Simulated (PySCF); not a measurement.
## Radial density of At⁶²⁺ (astatine, charge +62)

TPSSh, [Ar] 3d5, high-spin 6S determinant. All numbers are calculated (PySCF 2.14, the spin-free X2C one-electron Hamiltonian (Gaussian nucleus), in an even-tempered Gaussian basis (17 s from 17 bohr⁻², ratio 2.5; 13 p from 23 bohr⁻², ratio 2.5; 7 d from 23 bohr⁻², ratio 2.5; 4 f from 85 bohr⁻², ratio 2.7; 3 g from 130 bohr⁻², ratio 2.7)).

```tsv
r (bohr)	4πr²ρ (e/bohr)	4πr²(ρα − ρβ)
0.0131	115.7	0.0194
0.0220	105.3	0.2864
0.0369	145.4	2.6427
0.0621	128.7	14.5964
0.104	91.16	36.3113
0.176	79.25	24.1788
0.296	6.327	1.7703
0.497	0.01923	0.0067
```

Densities and radii are taken from the X2C orbitals without a picture-change correction, which distorts them close to the nucleus.

Spin-orbit coupling, which splits the p, d and f shells strongly at this Z, is absent. Spin-orbit coupling is strong in this species (close to jj coupling), so the high-spin LS determinant is a model state, not a physical level.
